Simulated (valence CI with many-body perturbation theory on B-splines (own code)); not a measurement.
At⁶²⁺: E2, M1 decay

Calculated by configuration interaction combined with many-body perturbation theory (CI+MBPT): five valence electrons over a frozen Dirac-Fock core [Ar], a basis of 7 s, 7 p, 8 d, 6 f, 4 g, 1 h functions for each j, with the one-electron correlation potential Σ1 (screened to all orders), the two-electron term Σ2, the three-electron term Σ3, Breit, model QED; selected single and double excitations, second order for the rest (own B-spline code, finite nucleus).

The last digits are not significant, and no measured levels were compared; by estimate large intervals hold to a few tenths of a per cent, small ones and those within an open d or f shell to about a per cent. The list stops below the first excitations out of the core. Only levels of the ground parity were solved; by the run's estimate the other parity begins above the list, which can be wrong where configurations are misplaced.

Lines 1 to 50 of 71 in falling wavelength, among levels below 301.27 eV, chosen from the decays that carry over 1 % of a level's rate. Wavelengths and rates use the calculated energies. Electric multipoles are in the length gauge, E1 and E2 with the static RPA response of the core. S is in atomic units (e²a₀⁴ for E2 and M2, e²a₀⁶ for E3), for M1 in squared Bohr magnetons. Weak lines are less certain than strong ones. Lines between different terms over intervals too small for the method are left out, as are lines whose strength nearly cancels. The highest levels of a list are the least certain.

Levels are named by their leading jj configuration (3d3/2^4 stands for four electrons in 3d with j = 3/2), which in mixed levels can hold well under half, so a name can repeat and another be missing. Letters in brackets count levels of one name in rising energy.

| λ vac (Å) | Upper | Lower | Type | A (s⁻¹) | S (a.u.) |
| --- | --- | --- | --- | --- | --- |
| 15530 | (3d3/2^3 3d5/2^2) J=11/2 | (3d3/2^3 3d5/2^2) J=7/2 [a] | E2 | 5.46e-10 | 5.28e-06 |
| 1644 | (3d3/2^3 3d5/2^2) J=9/2 | (3d3/2^3 3d5/2^2) J=11/2 | M1 | 1.59e+03 | 2.62e+00 |
| 1487 | (3d3/2^3 3d5/2^2) J=9/2 | (3d3/2^3 3d5/2^2) J=7/2 [a] | M1 | 2.39e+03 | 2.91e+00 |
| 1163 | (3d3/2^3 3d5/2^2) J=5/2 [b] | (3d3/2^3 3d5/2^2) J=3/2 [a] | M1 | 3.74e+03 | 1.31e+00 |
| 739.9 | (3d3/2^3 3d5/2^2) J=1/2 | (3d3/2^3 3d5/2^2) J=3/2 [a] | M1 | 4.31e+04 | 1.30e+00 |
| 466.4 | (3d3/2^3 3d5/2^2) J=5/2 [b] | (3d3/2^3 3d5/2^2) J=5/2 [a] | M1 | 5.67e+04 | 1.28e+00 |
| 444.2 | (3d3/2^3 3d5/2^2) J=3/2 [b] | (3d3/2^3 3d5/2^2) J=5/2 [b] | M1 | 1.88e+04 | 2.44e-01 |
| 321.5 | (3d3/2^3 3d5/2^2) J=3/2 [b] | (3d3/2^3 3d5/2^2) J=3/2 [a] | M1 | 5.09e+04 | 2.51e-01 |
| 227.5 | (3d3/2^3 3d5/2^2) J=3/2 [b] | (3d3/2^3 3d5/2^2) J=5/2 [a] | M1 | 3.66e+04 | 6.40e-02 |
| 124.4 | (3d3/2^2 3d5/2^3) J=1/2 [a] | (3d3/2^3 3d5/2^2) J=3/2 [b] | M1 | 3.10e+06 | 4.43e-01 |
| 122.9 | (3d3/2^2 3d5/2^3) J=3/2 [a] | (3d3/2^3 3d5/2^2) J=3/2 [b] | M1 | 1.12e+06 | 3.09e-01 |
| 122.0 | (3d3/2^2 3d5/2^3) J=5/2 [b] | (3d3/2^3 3d5/2^2) J=3/2 [b] | M1 | 1.44e+06 | 5.81e-01 |
| 109.6 | (3d3/2^2 3d5/2^3) J=7/2 [a] | (3d3/2^3 3d5/2^2) J=7/2 [b] | M1 | 3.19e+05 | 1.25e-01 |
| 109.4 | (3d3/2^2 3d5/2^3) J=3/2 [b] | (3d3/2^3 3d5/2^2) J=3/2 [b] | M1 | 1.72e+05 | 3.33e-02 |
| 108.9 | (3d3/2^2 3d5/2^3) J=5/2 [c] | (3d3/2^3 3d5/2^2) J=3/2 [b] | M1 | 7.21e+06 | 2.07e+00 |
| 107.4 | (3d3/2^2 3d5/2^3) J=9/2 [a] | (3d3/2^3 3d5/2^2) J=7/2 [b] | M1 | 2.32e+06 | 1.07e+00 |
| 105.1 | (3d3/2^2 3d5/2^3) J=7/2 [a] | (3d3/2^3 3d5/2^2) J=5/2 [b] | M1 | 4.83e+06 | 1.66e+00 |
| 105.1 | (3d3/2^2 3d5/2^3) J=5/2 [a] | (3d3/2^3 3d5/2^2) J=3/2 [a] | M1 | 1.37e+06 | 3.53e-01 |
| 102.6 | (3d3/2^2 3d5/2^3) J=5/2 [a] | (3d3/2^3 3d5/2^2) J=7/2 [a] | M1 | 3.70e+06 | 8.87e-01 |
| 102.1 | (3d3/2^2 3d5/2^3) J=1/2 [a] | (3d3/2^3 3d5/2^2) J=1/2 | M1 | 1.02e+07 | 8.05e-01 |
| 101.9 | (3d3/2^2 3d5/2^3) J=1/2 [b] | (3d3/2^3 3d5/2^2) J=3/2 [b] | M1 | 8.85e+05 | 6.94e-02 |
| 101.4 | (3d3/2^3 3d5/2^2) J=5/2 [a] | (3d3/2^4 3d5/2) J=5/2 | M1 | 2.87e+07 | 6.66e+00 |
| 101.1 | (3d3/2^2 3d5/2^3) J=3/2 [a] | (3d3/2^3 3d5/2^2) J=1/2 | M1 | 2.72e+06 | 4.16e-01 |
| 100.9 | (3d3/2^2 3d5/2^3) J=11/2 | (3d3/2^3 3d5/2^2) J=9/2 | M1 | 2.95e+06 | 1.35e+00 |
| 100.7 | (3d3/2^2 3d5/2^3) J=7/2 [a] | (3d3/2^3 3d5/2^2) J=9/2 | M1 | 7.12e+06 | 2.15e+00 |
| 99.46 | (3d3/2^2 3d5/2^3) J=5/2 [b] | (3d3/2^3 3d5/2^2) J=7/2 [b] | M1 | 2.64e+06 | 5.78e-01 |
| 98.79 | (3d3/2^2 3d5/2^3) J=9/2 [a] | (3d3/2^3 3d5/2^2) J=9/2 | M1 | 2.71e+05 | 9.68e-02 |
| 96.28 | (3d3/2^2 3d5/2^3) J=3/2 [a] | (3d3/2^3 3d5/2^2) J=5/2 [b] | M1 | 9.05e+06 | 1.20e+00 |
| 95.71 | (3d3/2^2 3d5/2^3) J=5/2 [b] | (3d3/2^3 3d5/2^2) J=5/2 [b] | M1 | 1.02e+07 | 2.00e+00 |
| 95.09 | (3d3/2^2 3d5/2^3) J=11/2 | (3d3/2^3 3d5/2^2) J=11/2 | M1 | 1.81e+07 | 6.91e+00 |
| 94.90 | (3d3/2^2 3d5/2^3) J=9/2 [b] | (3d3/2^3 3d5/2^2) J=7/2 [b] | M1 | 3.00e+06 | 9.50e-01 |
| 94.28 | (3d3/2^2 3d5/2^3) J=7/2 [a] | (3d3/2^3 3d5/2^2) J=7/2 [a] | M1 | 1.12e+07 | 2.78e+00 |
| 93.20 | (3d3/2^2 3d5/2^3) J=9/2 [a] | (3d3/2^3 3d5/2^2) J=11/2 | M1 | 7.19e+06 | 2.16e+00 |
| 92.89 | (3d3/2^2 3d5/2^3) J=7/2 [b] | (3d3/2^3 3d5/2^2) J=7/2 [b] | M1 | 3.28e+06 | 7.80e-01 |
| 92.64 | (3d3/2^2 3d5/2^3) J=9/2 [a] | (3d3/2^3 3d5/2^2) J=7/2 [a] | M1 | 1.12e+07 | 3.30e+00 |
| 92.57 | (3d3/2^2 3d5/2^3) J=5/2 [a] | (3d3/2^3 3d5/2^2) J=5/2 [a] | M1 | 4.92e+07 | 8.67e+00 |
| 91.73 | (3d3/2^2 3d5/2^3) J=3/2 [b] | (3d3/2^3 3d5/2^2) J=1/2 | M1 | 1.64e+06 | 1.88e-01 |
| 91.60 | (3d3/2^3 3d5/2^2) J=7/2 [a] | (3d3/2^4 3d5/2) J=5/2 | M1 | 1.24e+07 | 2.83e+00 |
| 91.30 | (3d3/2^2 3d5/2^3) J=13/2 | (3d3/2^3 3d5/2^2) J=11/2 | M1 | 3.96e+06 | 1.57e+00 |
| 90.58 | (3d3/2^2 3d5/2^3) J=5/2 [c] | (3d3/2^3 3d5/2^2) J=7/2 [b] | M1 | 1.16e+07 | 1.91e+00 |
| 89.71 | (3d3/2^2 3d5/2^3) J=1/2 [a] | (3d3/2^3 3d5/2^2) J=3/2 [a] | M1 | 2.62e+07 | 1.40e+00 |
| 89.69 | (3d3/2^3 3d5/2^2) J=3/2 [a] | (3d3/2^4 3d5/2) J=5/2 | M1 | 2.71e+07 | 2.90e+00 |
| 89.61 | (3d3/2^2 3d5/2^3) J=7/2 [b] | (3d3/2^3 3d5/2^2) J=5/2 [b] | M1 | 5.53e+05 | 1.18e-01 |
| 88.92 | (3d3/2^2 3d5/2^3) J=3/2 [a] | (3d3/2^3 3d5/2^2) J=3/2 [a] | M1 | 2.47e+07 | 2.58e+00 |
| 88.44 | (3d3/2^2 3d5/2^3) J=5/2 [b] | (3d3/2^3 3d5/2^2) J=3/2 [a] | M1 | 4.07e+06 | 6.26e-01 |
| 88.10 | (3d3/2^2 3d5/2^3) J=9/2 [b] | (3d3/2^3 3d5/2^2) J=9/2 | M1 | 1.80e+07 | 4.56e+00 |
| 87.77 | (3d3/2^2 3d5/2^3) J=3/2 [b] | (3d3/2^3 3d5/2^2) J=5/2 [b] | M1 | 7.86e+06 | 7.88e-01 |
| 87.46 | (3d3/2^2 3d5/2^3) J=5/2 [c] | (3d3/2^3 3d5/2^2) J=5/2 [b] | M1 | 1.03e+06 | 1.53e-01 |
| 86.66 | (3d3/2^2 3d5/2^3) J=5/2 [b] | (3d3/2^3 3d5/2^2) J=7/2 [a] | M1 | 1.01e+07 | 1.46e+00 |
| 86.39 | (3d3/2^2 3d5/2^3) J=1/2 [b] | (3d3/2^3 3d5/2^2) J=1/2 | M1 | 1.19e+07 | 5.71e-01 |

The calculation behind this took 91 s of wall time on one thread of Arm Neoverse V2. The host was shared, so the time is rough.
